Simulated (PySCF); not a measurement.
Finite-field polarisability of Rh (rhodium, neutral)

[Kr] 4d8 5s1, high-spin 4F determinant. Computed with PySCF 2.14 in ANO-RCC-VTZP (7s6p4d2f1g, 68 functions), with scalar relativity by spin-free X2C-1e. Frozen: [Kr]. Energy changes in a uniform field (μhartree):

```
axis  F (au)        HF       MP2      CCSD   CCSD(T)
   x  0.0016   -94.283   -58.956   -72.269   -70.107
   x  0.0032  -376.551  -236.279  -288.916  -280.325
   y  0.0016   -94.283   -58.956   -72.269   -70.107
   y  0.0032  -376.551  -236.279  -288.916  -280.325
   z  0.0016   -94.283   -58.956   -72.269   -70.107
   z  0.0032  -376.551  -236.279  -288.916  -280.325
```

Q: Derive α along x at CCSD(T) from the two fields.

A: With ΔE = −αF²/2 − γF⁴/24, α = −(16 ΔE(F) − ΔE(2F))/(6F²) = 54.78 bohr³.

Q: And the mean polarisability at each level?

A: HF 73.70, MP2 46.03, CCSD 56.47, CCSD(T) 54.78 bohr³. Reference: 66 ± 10 bohr³ (recommended; Schwerdtfeger and Nagle, table of static dipole polarizabilities (2023 update)).

The basis has no added diffuse functions, which lowers α.
